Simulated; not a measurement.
mer-MnCl3(THF)3 (C₁₂H₂₄Cl₃MnO₃). Charge 0, multiplicity 5. Geometry PBE-D4/def2-SVP; atoms count from 1.

```csv
atom,x (Å),y (Å),z (Å)
Mn1,-0.4151,-0.2468,0.3039
Cl2,-1.8878,-0.6544,-1.3789
Cl3,1.1406,0.3687,1.8630
Cl4,-1.5323,-1.5311,1.7475
O5,0.6722,0.8736,-1.0503
C6,2.1166,0.7638,-1.2153
C7,2.4220,1.5680,-2.4778
C8,1.2891,2.6053,-2.4980
C9,0.0986,1.7765,-2.0355
H10,2.3669,-0.3129,-1.2832
H11,2.5835,1.1800,-0.2993
H12,3.4330,2.0192,-2.4486
H13,2.3643,0.9216,-3.3783
H14,1.4964,3.4242,-1.7776
H15,1.1244,3.0577,-3.4953
H16,-0.7083,2.3390,-1.5305
H17,-0.3502,1.1683,-2.8493
O18,-1.6113,1.7453,0.6593
C19,-1.1494,2.7203,1.6148
C20,-1.7903,2.2893,2.9373
C21,-3.1201,1.6214,2.4941
C22,-3.0162,1.5689,0.9576
H23,-1.5021,3.7280,1.2906
H24,-0.0444,2.6874,1.6121
H25,-1.1299,1.5484,3.4285
H26,-1.9370,3.1418,3.6289
H27,-3.1976,0.5986,2.9079
H28,-4.0122,2.1953,2.8137
H29,-3.3277,0.6131,0.4987
H30,-3.5776,2.4032,0.4785
O31,0.9146,-2.0748,-0.3013
C32,0.3094,-3.0761,-1.1705
C33,0.9426,-4.4048,-0.7674
C34,1.1781,-4.1878,0.7333
C35,1.6499,-2.7395,0.7668
H36,0.4936,-2.7763,-2.2219
H37,-0.7866,-3.0689,-0.9971
H38,0.2833,-5.2661,-0.9935
H39,1.9074,-4.5645,-1.2950
H40,0.2232,-4.2787,1.2916
H41,1.9137,-4.8873,1.1765
H42,1.4337,-2.2074,1.7121
H43,2.7388,-2.6495,0.5479
```

Single mean-field runs in def2-TZVP are fitted with def2-universal-jkfit.

Estimate the Mulliken populations of the heavy atoms from the PBE0/def2-TZVP orbitals of the program.


```tsv
atom	charge (e)	spin (α − β)	d electrons
Mn1	0.67	4.13	5.23
Cl2	-0.40	-0.05	–
Cl3	-0.41	-0.05	–
Cl4	-0.35	-0.07	–
O5	-0.21	-0.02	–
C6	-0.10	0.00	–
C7	-0.19	0.00	–
C8	-0.18	0.00	–
C9	-0.10	0.00	–
O18	-0.32	0.01	–
C19	-0.08	0.00	–
C20	-0.18	0.00	–
C21	-0.21	0.00	–
C22	-0.06	0.00	–
O31	-0.32	0.01	–
C32	-0.08	0.00	–
C33	-0.19	0.00	–
C34	-0.19	0.00	–
C35	-0.07	0.00	–
```
Mulliken values depend strongly on the basis.

Where does the spin sit?

Summed by element: Mn 4.13, Cl -0.17, O 0.00, C 0.02, H 0.02, of 4 unpaired in all. Largest on single atoms: Mn1 4.13, Cl4 -0.07, Cl2 -0.05.

And the Mayer bond orders between heavy atoms (over 0.3)?

Mn1–Cl2 0.86 (2.27 Å); Mn1–Cl3 0.82 (2.29 Å); Mn1–Cl4 0.91 (2.23 Å); Mn1–O5 0.37 (2.07 Å); O5–C6 0.87 (1.46 Å); O5–C9 0.87 (1.45 Å); C6–C7 1.03 (1.53 Å); C7–C8 1.00 (1.54 Å); C8–C9 1.02 (1.52 Å); O18–C19 0.90 (1.44 Å); O18–C22 0.88 (1.45 Å); C19–C20 1.06 (1.53 Å); C20–C21 1.04 (1.55 Å); C21–C22 1.05 (1.54 Å); O31–C32 0.89 (1.46 Å); O31–C35 0.87 (1.46 Å); C32–C33 1.02 (1.53 Å); C33–C34 1.00 (1.53 Å); C34–C35 1.02 (1.52 Å).
